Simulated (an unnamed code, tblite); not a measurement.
Cost and result up the ladder for SiICl3 (5 atoms). Charge 0, multiplicity 1. Geometry: PBE-D4/def2-SVP.

Cartesian coordinates in Å:
```
Si -0.064 0.006 0.000
I 2.366 -0.210 -0.012
Cl -0.920 -1.696 0.781
Cl -0.758 0.280 -1.918
Cl -0.624 1.620 1.149
```

The unnamed code on 2 threads of AMD EPYC 7R13 on a shared host; xTB runs through tblite. Times are rough, summed over both states, and most runs start from the orbitals of an earlier one. PBE0-D4/def2-TZVP serves as the yardstick here, not as an exact answer. The other state is a triplet.

In the def2 sets I takes a core potential; there is no spin–orbit coupling. The xTB rows come from tblite. HOMO above LUMO, or a gap near zero within one spin, warns that the state may not be the lowest or that an electron is smeared out.

xTB has no spin-polarisation term.

| level | functions | wall time | vertical triplet (eV) | difference from PBE0-D4/def2-TZVP (eV) | remarks |
| --- | --- | --- | --- | --- | --- |
| GFN1-xTB | 45 | – | 6.55 | 1.76 | – |
| GFN2-xTB | 45 | – | 5.91 | 1.12 | – |
| PBE-D4/def2-TZVP | 198 | 13 s | 4.55 | -0.24 | gap within one spin near zero (triplet) |
| PBE0-D4/def2-TZVP | 198 | 26 s | 4.80 | 0.00 | – |
